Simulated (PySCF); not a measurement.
Species: C₆H₄FNO₂.
Z-matrix (Å and degrees, PBE0-D3(BJ)/def2-TZVP geometry), rows numbered from 1:
```
O 
N   1  1.2131
O   2  1.2092  1  125.27
C   2  1.4622  1  116.83  3   178.91
C   4  1.3876  2  117.92  1   -19.07
C   5  1.3806  4  120.32  2  -178.74
C   6  1.3888  5  119.61  4    -0.73
C   7  1.3835  6  120.42  5    -0.04
C   8  1.3835  7  119.96  6     0.61
F   9  1.3215  4  122.12  2    -2.37
H   5  1.0816  4  117.86  2     1.09
H   6  1.0824  5  119.90  4   179.34
H   7  1.0834  6  120.18  5  -179.74
H   8  1.0827  7  121.81  6  -179.14
```

The closed-shell ground state was solved at several levels (PySCF, density fitting, gas phase, non-relativistic). Geometry: PBE0-D3(BJ)/def2-TZVP; no solvent, vibrations or thermal averaging.

```tsv
level	basis functions	HOMO (eV)	LUMO (eV)	gap (eV)	dipole (D)
KT3/pcSseg-2	416	-6.93	-3.40	3.53	4.99
B97-2/pcSseg-2	416	-7.81	-2.63	5.18	5.23
wB97X-D/pcSseg-2	416	-9.82	-0.83	8.99	5.27
```

Q: What might PBE0/pcSseg-2 (416 basis functions) give for the same quantities?

A: HOMO -8.07 eV, LUMO -2.59 eV, gap 5.48 eV, dipole 5.25 D.

Q: Over all these levels, which gives the widest orbital gap and which the narrowest?

A: wB97X-D/pcSseg-2 (range-separated hybrid) has the widest, 8.99 eV, and KT3/pcSseg-2 (GGA) the narrowest, 3.53 eV. From the narrowest to the widest the HOMO moves by -2.89 eV and the LUMO by +2.57 eV.

Q: In the pcSseg-2 basis, how does the gap go with the fixed share of exact exchange?

A: KT3 (0 %) 3.53 eV; B97-2 (21 %) 5.18 eV; PBE0 (25 %) 5.48 eV. Each rise in the share widens the gap here.

Q: How far do the dipole and the HOMO energy spread over the levels?

A: The dipole runs from 4.99 to 5.27 D (mean 5.19 D) and the HOMO from -9.82 to -6.93 eV.

Wall time of the runs with 14 atoms in the input: B97-2/pcSseg-2 NMR shielding, 2.1 min; PBE0/pcSseg-2 NMR shielding, 2.2 min; KT3/pcSseg-2 NMR shielding, 2.6 min; wB97X-D/pcSseg-2 NMR shielding, 2.8 min. They ran on 2 threads of AMD EPYC. Each time covers all that its run computed. The hosts were shared with other jobs.
